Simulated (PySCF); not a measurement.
Species: Ag(PMe3)Cl, C3H9AgClP (singlet state).
Bonds: Ag1–P2, Ag1–Cl15, P2–C3, P2–C4, P2–C5. Hydrogens: H6, H7, H8 on C3; H9, H10, H11 on C4; H12, H13, H14 on C5.

Computed by this run: PBE0-D3(BJ)/def2-SVP geometry optimisation, gas phase, def2 core potentials past Kr (PySCF 2.14.0); density fitting, grid level 1; the optimiser is geomeTRIC in internal coordinates, started from a GFN2-xTB structure with every atom displaced at random (about 0.03 Å).

Step 0: E = -29049.7492 eV
```
atom  x, y, z in Å  |  force x, y, z in eV/Å
Ag1     0.0663   -0.0807   -2.7118   -0.169   0.120   1.186
P2     -0.0196   -0.0159   -0.2934    0.571   0.630  -0.424
C3      1.1985   -1.0414    0.5219    2.969   1.438   0.542
C4      0.3634    1.6180    0.5288   -7.610  -2.160   2.078
C5     -1.5374   -0.5956    0.5158    0.561   1.505   2.041
H6      1.1476   -0.9406    1.6234   -0.193  -0.158  -0.186
H7      2.2806   -0.7087    0.2477   -1.691  -0.271   0.253
H8      1.1796   -2.0563    0.2297   -0.371  -1.633  -0.379
H9      1.2217    2.0329    0.2930    4.894   2.182  -1.463
H10    -0.5257    2.2979    0.2641    1.340  -0.566   0.056
H11     0.2165    1.4816    1.6488    0.577   0.049  -1.003
H12    -2.3482    0.0509    0.2573   -0.916   0.725  -0.481
H13    -1.8188   -1.5731    0.2258   -0.132  -1.516  -0.439
H14    -1.4633   -0.5120    1.6509    0.137  -0.321  -1.130
Cl15    0.0060   -0.0330   -4.9580    0.033  -0.023  -0.652
```

Step 1: E = -29050.4665 eV
```
atom  x, y, z in Å  |  force x, y, z in eV/Å
Ag1     0.0571   -0.0563   -2.6291   -0.113   0.075   0.332
P2      0.0009   -0.0166   -0.2599    0.231   0.026  -0.266
C3      1.2632   -1.0669    0.5366    0.401  -0.034   0.123
C4      0.2801    1.6151    0.5273   -0.615  -0.206   0.142
C5     -1.5509   -0.5546    0.5285   -0.291   0.125   0.062
H6      1.2055   -1.0018    1.6345   -0.121  -0.088   0.015
H7      2.2678   -0.7217    0.2483   -0.043   0.099  -0.104
H8      1.2001   -2.1174    0.2142   -0.206   0.055   0.018
H9      1.2366    2.0546    0.2292    0.095   0.049  -0.003
H10    -0.5500    2.2781    0.2402    0.145   0.095  -0.211
H11     0.1991    1.4988    1.6190    0.301   0.025   0.064
H12    -2.3802    0.1088    0.2303    0.110  -0.080  -0.111
H13    -1.8000   -1.5782    0.2154    0.011  -0.006   0.020
H14    -1.4698   -0.5035    1.6252    0.064  -0.113   0.027
Cl15    0.0078   -0.0144   -4.9156    0.031  -0.021  -0.108
```

Step 2: E = -29050.5023 eV
```
atom  x, y, z in Å  |  force x, y, z in eV/Å
Ag1     0.0432   -0.0423   -2.5946   -0.075   0.053   0.044
P2      0.0027   -0.0141   -0.2493    0.086  -0.014  -0.029
C3      1.2710   -1.0633    0.5443    0.088  -0.035   0.046
C4      0.2736    1.6201    0.5270   -0.137  -0.055   0.040
C5     -1.5561   -0.5657    0.5278   -0.097   0.002  -0.034
H6      1.2001   -1.0174    1.6427   -0.034  -0.027  -0.012
H7      2.2676   -0.7117    0.2415    0.015   0.012  -0.035
H8      1.1699   -2.1069    0.2090   -0.049   0.053   0.016
H9      1.2371    2.0450    0.2086   -0.050  -0.021   0.022
H10    -0.5357    2.2952    0.2154    0.043   0.067  -0.085
H11     0.2361    1.5281    1.6235    0.115   0.023   0.020
H12    -2.3801    0.0912    0.2077    0.051  -0.045  -0.025
H13    -1.7901   -1.5913    0.2052    0.010   0.032   0.011
H14    -1.4806   -0.5324    1.6252    0.010  -0.029   0.024
Cl15    0.0086   -0.0108   -4.8900    0.023  -0.017  -0.004
```

**Question.** Estimate the geometry and energy of step 3. (The exact step hangs on the optimiser's Hessian estimate; all steps are aligned on step 2, rigid shifts and turns removed.)

**Answer.** E = -29050.5092 eV, largest force 0.069 eV/Å
```
atom  x, y, z in Å  |  force x, y, z in eV/Å
Ag1     0.0278   -0.0283   -2.5774   -0.036   0.029  -0.048
P2      0.0029   -0.0113   -0.2402    0.024  -0.008   0.064
C3      1.2744   -1.0623    0.5503   -0.032   0.014  -0.011
C4      0.2711    1.6270    0.5274    0.023   0.007  -0.018
C5     -1.5588   -0.5764    0.5260    0.020  -0.027  -0.023
H6      1.1973   -1.0264    1.6481    0.008   0.005   0.002
H7      2.2706   -0.7144    0.2409    0.006  -0.018   0.002
H8      1.1519   -2.1004    0.2091    0.011   0.004   0.000
H9      1.2366    2.0378    0.1944   -0.043  -0.025   0.010
H10    -0.5233    2.3137    0.2006    0.012   0.003  -0.004
H11     0.2619    1.5556    1.6261    0.005   0.008   0.004
H12    -2.3808    0.0737    0.1936   -0.003  -0.002   0.005
H13    -1.7803   -1.6015    0.1949    0.005   0.009  -0.001
H14    -1.4923   -0.5539    1.6248   -0.012   0.008   0.001
Cl15    0.0083   -0.0091   -4.8747    0.013  -0.010   0.016
```

The energy changes by -0.0069 eV. The first-order estimate −F·Δx gives -0.0124 eV and the mean of the old and new forces, exact on a quadratic surface, -0.0069 eV. The step makes an angle of 60° with the force vector and moves no atom by more than 0.038 Å.

The cost below is that of the whole optimisation. Time: 70 s wall; peak memory 0.63 GiB. Hardware: an Arm Neoverse V2 with one thread, no GPU, on a shared host.
